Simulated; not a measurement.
Two isomers of C3H8BNSi: A = `BC[SiH2]N=C=C`, B = `C/N=C\B1C[SiH2]1`.

Gas-phase electronic energies from the program, PBE0-D4/def2-TZVP geometries. CCSD(T)/CBS adds triple-zeta CCSD(T) − MP2 to the extrapolated MP2 energy (def2 sets, frozen cores). Functionals use def2-TZVPP. B3LYP here is the variant with VWN-RPA as its local correlation; programs differ in this. Each species was taken in one conformer, which may not be the lowest.

A:

```xyz
14

B     2.3496    0.3696    0.1169
C     1.6207   -0.9310    0.4988
Si   -0.1016   -0.4585    1.0712
N    -0.7611    0.6826   -0.0673
C    -1.7303    0.6967   -0.7862
C    -2.7655    0.7631   -1.5849
H     2.4369    0.7172   -1.0239
H     2.8043    1.0761    0.9713
H     1.5012   -1.6551   -0.3111
H     2.0383   -1.4220    1.3864
H    -0.0452    0.2453    2.3736
H    -0.9600   -1.6690    1.1877
H    -3.6939    1.1914   -1.2340
H    -2.6934    0.3937   -2.5983
```

B:

Z-matrix (Å, degrees):
```
C
N 1 1.440
H 1 1.104 2 113.9
H 1 1.094 2 109.3 3 -121.2
H 1 1.093 2 109.4 3 122.1
C 2 1.269 1 117.0 3 8.6
B 6 1.552 2 128.2 1 -0.8
H 6 1.099 2 115.6 1 178.9
C 7 1.504 6 132.6 2 134.7
Si 7 1.922 6 139.5 2 -115.5
H 9 1.088 7 123.2 6 6.5
H 9 1.093 7 121.1 6 -147.2
H 10 1.485 7 122.1 6 -24.0
H 10 1.479 7 126.0 6 153.4
```

Question: Which is lower in electronic energy at CCSD(T)/CBS, and by how much? (Estimate.)

Answer: Computed: A, by 37.6 kcal/mol.

Question: Give E(B) − E(A) in kcal/mol with HF/def2-TZVPP, r2SCAN-D4, MP2/def2-TZVPP, B3LYP-D4, PBE-D4, B2PLYP, CCSD/def2-TZVPP. (An estimate is asked.)

Answer: Computed: HF/def2-TZVPP 52.5, r2SCAN-D4 37.9, MP2/def2-TZVPP 40.1, B3LYP-D4 41.4, PBE-D4 32.2, B2PLYP 41.4, CCSD/def2-TZVPP 39.6. None reverses the order clearly.

Largest T1 diagnostic: 0.014.

In def2-TZVPP, CCSD(T) changes the Hartree–Fock value by −14.8 kcal/mol (the triples alone add −1.9 kcal/mol) and MP2 changes it by −12.4 kcal/mol. From PBE to PBE0 (25 % exact exchange), in def2-TZVPP and without D4, E(B) − E(A) moves by +2.4 kcal/mol.

Wall times of runs on species here (14 atoms): PBE-D4/def2-TZVPP single point (2 runs), 3.1 to 3.8 s each; PBE0-D4/def2-TZVPP single point (2 runs), 3.6 to 4.4 s each; r2SCAN-D4/def2-TZVPP single point (2 runs), 6 to 6.5 s each; B3LYP-D4/def2-TZVPP single point (2 runs), 6 to 7.5 s each; PBE0-D4/def2-TZVP relaxation (2 runs), 1.7 to 2.3 min each; CCSD(T)/def2-TZVPP single point (2 runs), 17 to 19 min each. They ran on 4 threads of Arm Neoverse V1 or Arm Neoverse V2. The hosts were shared, and the program was a development build.
